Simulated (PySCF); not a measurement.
# Substituent chemical shifts

Parent skeleton `[Cl:1][SiH2:2][SiH:3]1[CH2:4][CH:5]=[CH:6][CH2:7]1`; one hydrogen on atom 2 is replaced by X. Hydrogens on one atom are averaged.

- NMR shieldings at PBE0/pcSseg-1/GIAO
- geometry from GFN2-xTB
- program: PySCF
- no solvent, relativity neglected, single conformer

Scale: $^{35}$Cl against HCl; $^{29}$Si, $^{13}$C, $^{1}$H against TMS (reference shieldings calculated alike).

Parent (X = H): Cl1 -120.7, Si2 -32.5, Si3 -36.5, C4 18.6, C5 138.6, C6 138.6, C7 18.6, H(Si2) 5.30, H(Si3) 4.57 ppm. Effects are Δδ = δ(X) − δ(H), positive for deshielding.

Four derivatives gave (Δδ, ppm):
```
compound     Cl1    Si2   Si3    C4    C5    C6    C7  H(Si2)  H(Si3)
       1   +83.0   -2.4  +2.1  -0.2  -0.1  +0.1  +0.3   +0.27   +0.00
       2  +131.3  +43.3  +7.9  +1.4  +0.3  -0.7  +1.3   +0.76   -0.06
       3   +38.2  +25.8  +0.7  +1.1  +0.5  -0.6  +1.0   +0.34   -0.23
       4   +88.9  +36.3  +1.4  -0.5  -0.3  +0.4  +2.7   -0.06   -0.07
```

**Question.** Their substituents are CHCl2, SSiH3, propynyl, vinyl. Which is which?

**Answer.** 1: X = propynyl (CC#C[Si@@H](Cl)[SiH]1CC=CC1); 2: X = SSiH3 ([SiH3]S[Si@H](Cl)[SiH]1CC=CC1); 3: X = vinyl (C=C[Si@@H](Cl)[SiH]1CC=CC1); 4: X = CHCl2 (ClC(Cl)[Si@@H](Cl)[SiH]1CC=CC1).

Run times: 5 timed runs behind this (PBE0/pcSseg-1 NMR shielding; inputs of 16 to 21 atoms) needed 65 s to 2.5 min of wall time each (median 1.8 min), on one thread of Arm Neoverse N1. The hosts were shared with other jobs.
